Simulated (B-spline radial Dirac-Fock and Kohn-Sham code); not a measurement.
# Bk⁷⁺: non-radiative channels of the L3 vacancy

System: berkelium as Bk⁷⁺, configuration 1s2 2s2 2p6 3s2 3p6 3d10 4s2 4p6 4d10 4f14 5s2 5p6 5d10 5f4 6s2 6p6.

The computed values come from a B-spline atomic structure program: a relativistic independent-particle model: LDA orbitals of the hole state, radiative multipoles to third order, Auger rates from the Coulomb interaction with a continuum orbital, Dirac-Fock energies. Kinetic energies are configuration averages from the vacuum level; the two-hole energies are estimated from single-hole states.

```tsv
transition	kinetic energy (eV)	width (meV)	share (%)
L3-M1M3	7684.1	152	3.1
L3-M2M3	8076.6	262	5.4
L3-M2M5	8922.0	88.1	1.8
L3-M3M3	9244.1	283	5.8
L3-M3M4	9866.9	323	6.6
L3-M3M5	10100.0	399	8.2
L3-M4M5	10711.1	858	17.6
L3-M5M5	10941.2	529	10.8
L3-M3N2	12698.2	64.2	1.3
L3-M3N3	13019.5	121	2.5
L3-M3N4	13311.8	76.2	1.6
L3-M3N5	13370.3	92.4	1.9
L3-M5N3	13873.4	71.9	1.5
L3-M4N5	13998.7	142	2.9
L3-M5N4	14166.4	172	3.5
L3-M5N5	14225.9	201	4.1
```

The listed channels hold 79 % of the non-radiative rate. Summed by principal shells, of 4.89 eV in all: LMM 62.1 %, LMN 27.6 %, LMO 5.6 %, LNN 2.8 %, LNO 1.2 %, LMP 0.5 %.
